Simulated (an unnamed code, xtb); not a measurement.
One start, two levels: W(O)2(OH)2 (intended: bonds 2 H–O, 4 O–W), every atom displaced at random, sigma 0.20 A.

```xyz
7

W      0.1584     0.2876    -0.3619
O     -1.0300     0.5561    -1.6925
O      1.1625     1.6001    -0.0432
O      0.8240    -1.1513    -0.7653
H      1.4800    -1.8244    -0.9325
O     -1.0214     0.1629     1.1822
H     -1.5735     0.3690     2.6132
```
Charge 0, spin multiplicity 3.

With GFN2-xTB (xtb 6.7.1) the first stationary point (minimum) lies 88.8 kcal/mol below the start; it rearranges (lost O6–H7; formed W1–H7); point group C3v.

**Question.** What does PBE0/def2-TZVP with def2 ECPs, unrestricted as run in the unnamed code give from the same start?

**Answer.** A different structure: the first stationary point (very flat minimum (lowest mode 6i cm⁻¹; its symmetry is not resolved)) lies 47.6 kcal/mol below the start; it ends as separated HO4W + H (closest contact O6···H7 3.5 Å); point group C1.
Bond lengths (Å): W1–O2 1.717, W1–O3 1.708, W1–O4 1.877, W1–O6 1.874, O4–H5 0.960; angles (°): O2–W1–O3 110.2, O2–W1–O4 110.2, O2–W1–O6 104.7, O3–W1–O4 111.4, O3–W1–O6 107.6, O4–W1–O6 112.5, W1–O4–H5 127.5; closest contact between the pieces: O6···H7 3.49. Spin–orbit coupling is left out, which matters for heavy atoms. The multiplicity was held at 3; other spin states were not compared, and one may lie lower.
GFN2-xTB: This xTB method has no spin polarisation; the multiplicity only sets the occupations.
PBE0: Another start of this set ends 37.0 kcal/mol lower at this level (the intended structure, bonds 2 H–O, 4 O–W; C1).
PBE0: <S²> = 2.02.
PBE0: Which piece holds the spin is not read from the run.
PBE0: Distances between the pieces and their soft modes are only loosely converged. Bonds are judged by distance (1.2 times the sum of covalent radii, 1.32 for bridging hydrogen, 1.5 where pieces are held stiffly; atoms across a flat four-ring of two O, N, S or halogen bridges, and doubly bridged s-block atoms, are not joined).
